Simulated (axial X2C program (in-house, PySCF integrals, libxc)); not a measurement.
# Worked dissociation energy of TiAt⁺: HF, scalar-relativistic

Computed with an axial X2C code built on PySCF integrals. Spin-free means the one-electron spin-free X2C Hamiltonian. Basis: At dyall-v2z [10s12p9d5f], Ti dyall-v2z [7s8p5d2f] (cores contracted in-house); Gaussian nuclei, density fitting, unrestricted open shells. Masses: At 209.987 u, Ti 47.948 u.

Molecular state: M_S = 1, Λ = 2 (beyond evenly filled blocks: σα, δ+α).

```
E(At) (2M_S = 1, M_L = 0)  : -22867.459743 hartree
E(Ti+) (2M_S = 3, M_L = 2) : -852.542249 hartree
E(TiAt⁺) at Re             : -23720.054239 hartree
ωe                         : 257.4 cm⁻¹
```

**Question.** Work out De and D0.

**Answer.** De = -22867.459743 + (-852.542249) − (-23720.054239) = 0.05225 hartree = 1.422 eV. The zero-point energy is ωe/2 = 129 cm⁻¹ = 0.016 eV, so D0 = 1.406 eV.

The state is one determinant whose occupation by symmetry is held fixed; it was picked as the lowest of a PBE0 search that is not exhaustive. Dissociation energies refer to the lowest single-determinant-based atoms at the same level and basis. PBE0 can misorder states that lie within some tenths of an eV, so this need not be the ground state of the molecule. The nearest other spin-free determinant of the search, M_S = 1, Λ = 3, lies 0.22 eV up at the distance of the search. The stretched end of a curve changes character and is left out. Spin-free De lacks the spin–orbit lowering of the heavy p-block atom, a tenth of an eV or more for 4p and 5p, up to an eV for 6p and one to two eV for 7p atoms, less what an open-shell molecule gains itself.

Hartree–Fock lacks correlation and underbinds, often by eV.

Each atomic determinant is the lowest at this level and need not be a pure term. Totals compare only within one Hamiltonian and basis.

The run behind this (2 atoms in its input) needed 9.2 s of wall time on one thread of Arm Neoverse N1. The host was shared, so the time is rough.
